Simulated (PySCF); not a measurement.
An unknown is described by computed data only.

Formula: C6H4ClF.

* Dipole: 2.49 D [B97-2/pcSseg-2]
* 13C NMR: chemical shifts (computed TMS as zero) by class: 169.0 (1 C), 138.3 (1 C), 134.0 (1 C), 133.9 (1 C), 130.0 (1 C), 122.7 (1 C) ppm [GIAO B97-2/pcSseg-2]
* 1H NMR: chemical shifts (computed TMS as zero) by class: 7.64 (1 H), 7.41 (1 H), 7.31 (1 H), 7.27 (1 H) ppm [GIAO B97-2/pcSseg-2]
* NMR, other nuclei: isotropic shieldings of nuclei other than C and H, by class: 292 (1 F), 755 (1 Cl) ppm [GIAO B97-2/pcSseg-2]
* Rotational structure: rotational constants A, B, C: 2.944, 1.565, 1.022 GHz [PBE0-D3(BJ)/def2-TZVP]

The electronic properties come from PySCF, for the isolated species, density fitting. Levels stand in brackets. Isolated species at its PBE0-D3(BJ)/def2-TZVP geometry, gas phase. NMR classes are plain means over equivalent atoms (diastereotopic ones count apart unless rotation or inversion swaps them), as if these changed places fast.

Task: Give a SMILES that accounts for the data.

Result: Numbering: `[F:1][c:2]1[cH:3][cH:4][cH:5][cH:6][c:7]1[Cl:8]`. Its formula, C6H4ClF, gives 4 degrees of unsaturation: 1 ring and 3 π bonds in the structure found (Kekulé form). 6 carbons fall into 6 classes; from least to most shielded: aromatic C–F carbon [C2] (169.0 ppm), aromatic CH carbon [C6] (138.3 ppm), aromatic CH carbon [C4] (134.0 ppm), aromatic C–Cl carbon [C7] (133.9 ppm), aromatic CH carbon [C5] (130.0 ppm), aromatic CH carbon [C3] (122.7 ppm). Hydrogen classes from least to most shielded: 1 H on an aromatic CH carbon, C6 (7.64 ppm), 1 H on an aromatic CH carbon, C4 (7.41 ppm), 1 H on an aromatic CH carbon, C3 (7.31 ppm), 1 H on an aromatic CH carbon, C5 (7.27 ppm). The other shieldings belong to: 292 ppm, aryl fluorine [F1]; 755 ppm, aryl chlorine [Cl8]. The optimised geometry has point group Cs and is an asymmetric top. Structure: `Fc1ccccc1Cl`. Computed isomers that give other values at the same levels: `Fc1ccc(Cl)cc1` (13C chemical shifts (computed TMS as zero) by class: 171.3 (1 C), 141.5 (1 C), 137.3 (2 C), 122.5 (2 C) ppm); `Fc1cccc(Cl)c1` (13C chemical shifts (computed TMS as zero) by class: 173.4 (1 C), 149.2 (1 C), 137.1 (1 C), 130.5 (1 C), 122.9 (1 C), 118.9 (1 C) ppm). The assignments are read from this structure; whether some other isomer fits the data as well wasn't checked.

Wall-clock times with 12 atoms in the input: B97-2/pcSseg-2 NMR shielding (3 runs), 25 s to 1.7 min each; PBE0-D3(BJ)/def2-TZVP geometry optimisation, 6.7 min. They ran on 2 threads of various AMD EPYC and Intel Xeon processors. Each time covers all that its run computed. The hosts were shared with other jobs, which can slow a run.
